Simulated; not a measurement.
Ionisation of neutral actinium, [Rn] 6d1 7s2, to [Rn] 7s2 as the strength of local exchange is varied. Calculated with a radial shooting solver on a logarithmic mesh with Libxc functionals: scalar-relativistic Kohn-Sham, Slater X-alpha exchange (alpha = 2/3 is LDA exchange), no correlation, spin-unpolarised, spherical densities, point nucleus.

alpha  E(Ac) (hartree)  exchange (hartree)  IE (eV)  -e of the level emptied (eV)  <r> of it (bohr)
0.667      -25681.6452           -422.5770    4.272                    1.484 (6d)             3.692
0.683      -25691.8591           -432.8851    4.386                    1.573 (6d)             3.656
0.821      -25780.1224           -522.1245    5.420                    2.411 (6d)             3.389
0.87       -25811.5347           -553.9540    5.810                    2.736 (6d)             3.310
0.96       -25869.3297           -612.6118    6.558                    3.370 (6d)             3.181

NIST Atomic Spectra Database: 5.380 eV (measured). The Delta-SCF value meets it near alpha = 0.82. Spin polarisation and multiplet splitting are left out, so open shells lie too high by an amount that depends on their filling. Spin-orbit splitting is averaged out at the scalar-relativistic level.

Beside tabulated values, note that spin-unpolarised runs miss the spin-polarisation part of the exchange energy of open shells, and scalar-relativistic runs lack spin-orbit coupling.

Timing: 10 timed runs behind this took 0.22 to 0.23 s of wall time each (median 0.22 s), on one thread (processor not recorded).
